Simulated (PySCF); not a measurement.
Screening by computed properties: pick the candidate that meets the target.

All species are isolated and taken at one optimised geometry, non-relativistic unless stated; the electronic structure was computed with PySCF and density fitting.

The conformers computed, where there is a choice (atom-mapped SMILES and torsion angles):
- `[CH3:1][S:2]/[C:3]=[CH:4]\[C:5]([F:6])([F:7])[F:8]`: C1–S2–C3–C4 142°, C3–C4–C5–F6 -65°
- `[NH2+:1][CH2:2][C@@H:3]1[CH2:4][C@@H:5]1[F:6]`: N1–C2–C3–C4 178°, H–N1–C2–C3 14°, H–N1–C2–C3 -175°
- `[CH2:1][S:2]/[CH:3]=[CH:4]/[C:5]([F:6])([F:7])[F:8]`: C1–S2–C3–C4 180°, C3–C4–C5–F6 1°
- `[CH2:1]=[CH:2][Si:3]([NH2:4])[F:5]`: C1–C2–Si3–N4 -31°, H–N4–Si3–C2 54°, H–N4–Si3–C2 -94°

(1) Wanted: smallest rotational constant between 0.8 GHz and 1 GHz (GFN2-xTB) and isotropic g value below 2.004 (unrestricted B3LYP/pcH-1, mean-field spin–orbit), at GFN2-xTB geometries. Which candidate meets both?
A. `[NH2+]C[C@@H]1C[C@@H]1F` [radical]
B. `C=C[Si](N)F` [radical]
C. `CS/[C]=C\C(F)(F)F` [radical]
D. `[CH2]S/C=C/C(F)(F)F` [radical]
E. `C[C@H]1[C@@H]2C[C@H]1[C]2Cl` [radical]

## Answers

(1) C. Computed values:
| species | smallest rotational constant | isotropic g value |
| --- | --- | --- |
| [CH2]S/C=C/C(F)(F)F [radical] | 0.692 GHz | 2.00423 |
| CS/[C]=C\C(F)(F)F [radical] | 0.855 GHz | 2.00327 |
| C[C@H]1[C@@H]2C[C@H]1[C]2Cl [radical] | 1.395 GHz | 2.00528 |
| [NH2+]C[C@@H]1C[C@@H]1F [radical] | 2.029 GHz | 2.00434 |
| C=C[Si](N)F [radical] | 2.098 GHz | 2.00184 |

Timing: 5 timed runs behind this (inputs of 10 to 15 atoms) took 27 to 80 s of wall time each (median 62 s), on one thread of Arm Neoverse V1 or Intel Xeon Platinum 8259CL. The hosts were shared, so the times are rough.
